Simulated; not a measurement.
Species: Be$_{2}$, charge 0, multiplicity 1. 
Coordinates optimised at B3LYP-D3(BJ)/def2-TZVP:
```xyz
2

Be     0.0000     0.0000    -1.3100
Be     0.0000     0.0000     1.3100
```
Charge 0, spin multiplicity 1.

Give the harmonic wavenumbers at B3LYP-D3(BJ)/def2-TZVP (finite differences of forces, unscaled).

210 cm⁻¹. Zero-point energy 0.3 kcal/mol.

From these and the geometry, give the ideal-gas thermochemistry at 298.15 K and 1 atm (rigid rotor, harmonic oscillator).

Point group D∞h, rotational symmetry number 2. Rotational constants 16.34, 16.34 GHz. S(trans) 34.61, S(rot) 12.42, S(vib) 2.04, S(elec, spin only) 0.00, S 49.1 cal/(mol K). H(298) - H(0) 2.42 kcal/mol; G - E(el) -11.9 kcal/mol.
